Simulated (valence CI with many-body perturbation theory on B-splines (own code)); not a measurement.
Forbidden lines of Cm91+

Method: valence CI with perturbative core correlation (CI+MBPT): three valence electrons over a frozen Dirac-Fock core [He], a basis of 11 s, 11 p, 9 d, 7 f, 5 g, 2 h, 1 i functions for each j, with the one-electron correlation potential Σ1, the two-electron term Σ2, the three-electron term Σ3, Breit, model QED; selected CI, second order for the rest (own B-spline code, finite nucleus).

The last digits are not significant, and no measured levels were compared; by estimate large intervals hold to a few tenths of a per cent, small ones and those within an open d or f shell to about a per cent.

Lines 1 to 50 of 56 in falling wavelength, among levels below 227020 × 10³ cm⁻¹, chosen from the decays that carry over 1 % of a level's rate. Wavelengths and rates use the calculated energies. Electric multipoles are in the length gauge, E1 and E2 with the static RPA response of the core. S is in atomic units (e²a₀⁴ for E2 and M2, e²a₀⁶ for E3), for M1 in squared Bohr magnetons. Weak lines are less certain than strong ones. Lines between different terms over intervals too small for the method are left out, as are lines whose strength nearly cancels. The highest levels of a list are the least certain.

Levels are named by their leading jj configuration (3d3/2^4 stands for four electrons in 3d with j = 3/2), which in mixed levels can hold well under half, so a name can repeat and another be missing. Letters in brackets count levels of one name in rising energy.

```
λ vac (nm)                          Upper                       Lower  Type   A (s⁻¹)  S (a.u.)
    0.2520     (2s 2p1/2 2p3/2) J=3/2 [a]          (2s 2p1/2^2) J=1/2    M1  6.05e+11  1.44e+00
    0.2498         (2s 2p1/2 2p3/2) J=5/2          (2s 2p1/2^2) J=1/2    E2  1.18e+10  6.13e-06
    0.2472         (2s 2p3/2 3p3/2) J=7/2      (2s 2p1/2 3p3/2) J=5/2    M1  5.39e+11  2.42e+00
    0.2472         (2s 2p3/2 3d5/2) J=9/2      (2s 2p1/2 3d5/2) J=7/2    M1  5.45e+11  3.05e+00
    0.2467             (2s 2p3/2^2) J=5/2      (2s 2p1/2 2p3/2) J=5/2    M1  5.06e+11  1.69e+00
    0.2456             (2s^2 2p3/2) J=3/2          (2s^2 2p1/2) J=1/2    M1  5.34e+11  1.17e+00
    0.2456             (2s^2 2p3/2) J=3/2          (2s^2 2p1/2) J=1/2    E2  1.55e+10  4.95e-06
    0.2295         (2s 2p1/2 2p3/2) J=5/2          (2s^2 2p1/2) J=1/2    M2  2.29e+09  7.83e-07
   0.08161     (2s 2p1/2 3p1/2) J=1/2 [a]  (2s 2p1/2 2p3/2) J=3/2 [a]    E2  1.09e+13  7.07e-06
   0.08142     (2s 2p3/2 3p1/2) J=3/2 [a]          (2s 2p3/2^2) J=5/2    E2  6.67e+12  8.52e-06
   0.08140             (2s^2 3p1/2) J=1/2          (2s^2 2p3/2) J=3/2    E2  1.40e+13  8.92e-06
   0.08140             (2s^2 3p1/2) J=1/2          (2s^2 2p3/2) J=3/2    M1  9.97e+11  3.99e-02
   0.07502         (2s 2p3/2 3p3/2) J=7/2          (2s 2p3/2^2) J=3/2    E2  5.56e+11  9.43e-07
   0.07476         (2s 2p1/2 3p3/2) J=5/2  (2s 2p1/2 2p3/2) J=3/2 [b]    E2  1.91e+12  2.39e-06
   0.07430         (2s 2p3/2 3p3/2) J=7/2          (2s 2p3/2^2) J=5/2    E2  5.37e+12  8.69e-06
   0.07425         (2s 2p1/2 3p3/2) J=5/2      (2s 2p1/2 2p3/2) J=5/2    E2  4.17e+12  5.04e-06
   0.07422     (2s 2p1/2 3p3/2) J=3/2 [a]  (2s 2p1/2 2p3/2) J=3/2 [a]    E2  5.54e+12  4.46e-06
   0.07422     (2s 2p3/2 3p3/2) J=1/2 [b]          (2s 2p3/2^2) J=3/2    E2  9.29e+12  3.74e-06
   0.07414             (2s^2 3p3/2) J=3/2          (2s^2 2p3/2) J=3/2    E2  7.57e+12  6.06e-06
   0.07352     (2s 2p3/2 3p3/2) J=1/2 [b]          (2s 2p3/2^2) J=5/2    E2  2.76e+12  1.06e-06
   0.07244         (2s 2p3/2 3d5/2) J=9/2          (2s 2p3/2^2) J=5/2    M2  7.23e+11  1.29e-06
   0.07244         (2s 2p3/2 3d5/2) J=9/2          (2s 2p3/2^2) J=5/2    E3  4.70e+10  1.57e-07
   0.05724         (2s 2p1/2 3p3/2) J=5/2          (2s 2p1/2^2) J=1/2    E2  7.19e+12  2.37e-06
   0.05710         (2s 2p3/2 3p3/2) J=7/2      (2s 2p1/2 2p3/2) J=5/2    E2  3.72e+12  1.61e-06
   0.05710         (2s 2p3/2 3p3/2) J=7/2      (2s 2p1/2 2p3/2) J=5/2    M1  5.14e+11  2.84e-02
   0.05699         (2s 2p3/2 3p3/2) J=7/2  (2s 2p1/2 2p3/2) J=3/2 [a]    E2  6.27e+12  2.69e-06
   0.05695             (2s^2 3p3/2) J=3/2          (2s^2 2p1/2) J=1/2    E2  9.77e+12  2.09e-06
   0.05693     (2s 2p3/2 3p3/2) J=1/2 [b]  (2s 2p1/2 2p3/2) J=3/2 [b]    E2  8.02e+12  8.57e-07
   0.05632             (2s^2 4p1/2) J=1/2          (2s^2 2p3/2) J=3/2    E2  4.67e+12  4.72e-07
   0.05606  (2p1/2 2p3/2 3d3/2) J=5/2 [a]      (2s 2p1/2 2p3/2) J=1/2    E2  1.89e+13  5.61e-06
   0.05602      (2p1/2 2p3/2 3d3/2) J=7/2  (2s 2p1/2 2p3/2) J=3/2 [b]    E2  3.21e+13  1.27e-05
   0.05600         (2s 2p3/2 3d5/2) J=9/2      (2s 2p1/2 2p3/2) J=5/2    M2  4.29e+11  2.11e-07
   0.05600         (2s 2p3/2 3d5/2) J=9/2      (2s 2p1/2 2p3/2) J=5/2    E3  5.93e+10  3.26e-08
   0.05594         (2s 2p1/2 3d3/2) J=5/2          (2s^2 2p1/2) J=1/2    E2  4.69e+13  1.38e-05
   0.05589          (2p1/2^2 3d3/2) J=3/2          (2s 2p1/2^2) J=1/2    E2  6.41e+13  1.25e-05
   0.05589         (2s 2p3/2 3d5/2) J=9/2  (2s 2p1/2 2p3/2) J=3/2 [a]    E3  1.25e+11  6.79e-08
   0.05577  (2p1/2 2p3/2 3d3/2) J=5/2 [a]      (2s 2p1/2 2p3/2) J=5/2    E2  1.67e+13  4.82e-06
   0.05574      (2p1/2 2p3/2 3d3/2) J=7/2      (2s 2p1/2 2p3/2) J=5/2    E2  2.67e+13  1.03e-05
   0.05567  (2p1/2 2p3/2 3d3/2) J=5/2 [a]  (2s 2p1/2 2p3/2) J=3/2 [a]    E2  2.69e+13  7.70e-06
   0.05566  (2p1/2 2p3/2 3d3/2) J=3/2 [a]  (2s 2p1/2 2p3/2) J=3/2 [a]    E2  4.62e+13  8.82e-06
   0.05563  (2p1/2 2p3/2 3d3/2) J=1/2 [a]  (2s 2p1/2 2p3/2) J=3/2 [a]    E2  5.71e+13  5.44e-06
   0.05563      (2p1/2 2p3/2 3d3/2) J=7/2  (2s 2p1/2 2p3/2) J=3/2 [a]    E2  5.65e+12  2.15e-06
   0.05502         (2s 2p1/2 3d5/2) J=3/2          (2s^2 2p1/2) J=1/2    E2  6.17e+13  1.11e-05
   0.05501      (2p1/2 2p3/2 3d5/2) J=1/2  (2s 2p1/2 2p3/2) J=3/2 [b]    E2  5.69e+13  5.12e-06
   0.05500     (2s 2p1/2 3d5/2) J=5/2 [b]          (2s^2 2p1/2) J=1/2    E2  6.74e+13  1.82e-05
   0.05499  (2p1/2 2p3/2 3p3/2) J=3/2 [b]          (2s^2 2p3/2) J=3/2    E2  2.88e+13  5.17e-06
   0.05499          (2p1/2^2 3d5/2) J=5/2          (2s 2p1/2^2) J=1/2    E2  6.44e+13  1.73e-05
   0.05497     (2s 2p3/2 3d5/2) J=3/2 [a]          (2s^2 2p3/2) J=3/2    E2  4.26e+13  7.64e-06
   0.05493         (2s 2p3/2 3d5/2) J=1/2          (2s^2 2p3/2) J=3/2    E2  7.12e+13  6.36e-06
   0.05492  (2p1/2 2p3/2 3d5/2) J=7/2 [a]      (2s 2p1/2 2p3/2) J=5/2    E2  4.42e+12  1.58e-06
```

The run behind this needed 2.6 min of wall time on one thread of Arm Neoverse V1. The host was shared with other jobs, which can slow a run.
